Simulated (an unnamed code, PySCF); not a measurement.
Gas-phase reaction R1 → P1, each structure at its B3LYP-D3(BJ)/def2-TZVP stationary point, reached from a drawn start; harmonic modes at that level show minima.
R1, H2O3S (SMILES O.O=[S+][O-]) (charge 0, multiplicity 1):
```xyz
6

O      1.235    -1.423     0.483
S      0.000    -1.450    -0.260
O     -1.234    -1.423     0.483
O      0.000     1.241    -0.573
H      0.769     1.528    -0.067
H     -0.769     1.528    -0.067
```
P1, H2O3S (SMILES O=S(O)O) (charge 0, multiplicity 1):
```xyz
6

O      0.851    -0.192     1.227
S      0.814    -0.054    -0.223
O     -0.250    -1.175    -0.746
O     -0.020     1.317    -0.516
H     -0.833    -1.422    -0.008
H     -0.561     1.527     0.265
```

P less R. No zero-point or thermal terms. One arrangement of each flexible species, with no search for the lowest. No counterpoise correction.

Cores are frozen in the correlated methods.

The values were computed with the unnamed code with Gaussian orbitals; PySCF for M06-2X and the D3/D4 terms. No computed number here is a measurement.

```
level                         reaction energy (kcal/mol)
----------------------------  --------------------------
revPBE-D3(BJ)/def2-TZVPPD                           7.10
revPBE-D4/def2-TZVPPD                               6.35
B97M-V/def2-TZVPPD                                  4.86
PBE0-D3(BJ)/def2-TZVPPD                             1.76
M06-2X/def2-TZVPPD                                  1.60
CAM-B3LYP-D3(BJ)/def2-TZVPPD                        3.57
B2PLYP-D3(BJ)/def2-TZVPPD                           7.90
SCS-MP2/aug-cc-pV(D+d)Z                            12.03
CCSD/aug-cc-pV(D+d)Z                                   …
```

What belongs in the gaps?


- CCSD/aug-cc-pV(D+d)Z, reaction energy (kcal/mol): 7.62
